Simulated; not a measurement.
Isolated molecules relaxed with PBE0-D4/def2-TZVP; ΔE leaves out vibrations. CBS: MP2 limit from def2 TZ/QZ plus the TZ coupled-cluster correction, frozen cores. Double bonds are as drawn, so ΔE can hold a change between cis and trans. Functionals use def2-TZVPP. B3LYP here is the variant with VWN-RPA as its local correlation; programs differ in this. Each species was taken in one conformer, which may not be the lowest. Close contacts that the SMILES don't draw, and that count in the energies: F···B 1.81 Å in `B/C=C(/B)CF`.

`B/C=C(/B)CF` + `CNCF` → `BN(C)CF` + `B/C=C/CF`  (ligand exchange at a B–C bond)

Q: Is it downhill or uphill in electronic energy at CCSD(T)/CBS, and by how much? (Best estimate.)

A: The calculation gave: Downhill: ΔE = -116.3 kJ/mol.

Q: What do these levels give: B3LYP-D4, ωB97X-V, PBE, PBE0, B3LYP, HF/def2-TZVPP, MP2/def2-TZVPP, SCS-MP2/def2-TZVPP, CCSD(T)/def2-TZVPP, HF/def2-QZVPP, SCS-MP2/def2-QZVPP, HF/CBS(def2)? (Best estimate.)

A: the program gave: B3LYP-D4 -115.4, ωB97X-V -110.7, PBE -106.4, PBE0 -110.8, B3LYP -118.4, HF/def2-TZVPP -132.5, MP2/def2-TZVPP -117.4, SCS-MP2/def2-TZVPP -121.0, CCSD(T)/def2-TZVPP -117.4, HF/def2-QZVPP -132.8, SCS-MP2/def2-QZVPP -120.5, HF/CBS(def2) -132.9 kJ/mol.

Largest T1 diagnostic among the species: 0.013.

In def2-TZVPP, CCSD(T) changes the Hartree–Fock value by +15.1 kJ/mol (the triples alone add +2.9 kJ/mol) and MP2 changes it by +15.2 kJ/mol. From PBE to PBE0 (25 % exact exchange), in def2-TZVPP and without D4, ΔE moves by −4.4 kJ/mol.

Wall times of runs on species here (10 to 13 atoms): PBE0-D4/def2-TZVPP single point (4 runs), 2.1 to 3.7 s each; wB97X-V/def2-TZVPP single point (4 runs), 5.5 to 9.5 s each; PBE0-D4/def2-TZVP relaxation (4 runs), 17 to 36 s each; CCSD(T)/def2-TZVPP single point (4 runs), 72 s to 5.2 min each. They ran on 2 to 4 threads of various AMD EPYC and Arm Neoverse processors. The hosts were shared, and the program was a development build.
